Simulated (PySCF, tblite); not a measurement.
Isomers of C3H5Cl3OSi, one GFN2-xTB conformer each. Single-point energies are computed at PBE0/pcSseg-1 (PySCF, gas phase, no added dispersion term), electronic only.

Question: Rank them by PBE0/pcSseg-1 energy, lowest first (kJ/mol).
A. `[Cl:1]/[CH:2]=[CH:3]/[O:4][Si@H:5]([Cl:6])[CH2:7][Cl:8]` with C2–C3–O4–Si5 -3°, C3–O4–Si5–Cl6 56°, O4–Si5–C7–Cl8 -58°
B. `[CH2:1]=[CH:2][O:3][Si@@H:4]([Cl:5])[CH:6]([Cl:7])[Cl:8]` with C1–C2–O3–Si4 -1°, C2–O3–Si4–Cl5 170°, O3–Si4–C6–Cl7 63°

Answer: A (0.0), B (19.0).

GFN2-xTB itself gives, in the same order: 0.0, 14.3. Both levels put the same isomer lowest.

Which frontier levels, dipoles and rotational constants go with these structures?

```csv
SMILES,"HOMO (eV, PBE0/pcSseg-1)",LUMO (eV),dipole (D),"A, B, C (MHz)"
Cl/C=C/O[Si@H](Cl)CCl,-7.14,-0.30,1.47,"1085, 565.2, 420.9"
C=CO[Si@@H](Cl)C(Cl)Cl,-7.47,-0.31,1.79,"1061, 909.7, 512.4"
```

What happens when harmonic zero-point energies from GFN2-xTB frequencies are added?

```csv
SMILES,ZPE (kJ/mol),electronic (kJ/mol),with ZPE (kJ/mol)
Cl/C=C/O[Si@H](Cl)CCl,195.5,0.0,0.0
C=CO[Si@@H](Cl)C(Cl)Cl,194.9,19.0,18.4
```

The zero-point energies span 0.6 kJ/mol. The order is unchanged.

Wall time of the runs with 13 atoms in the input: PBE0/pcSseg-1 NMR shielding in PySCF (2 runs), 50 to 58 s each. They ran on one thread of Arm Neoverse V1 or Arm Neoverse V2. Each time covers all that its run computed. The hosts were shared with other jobs.
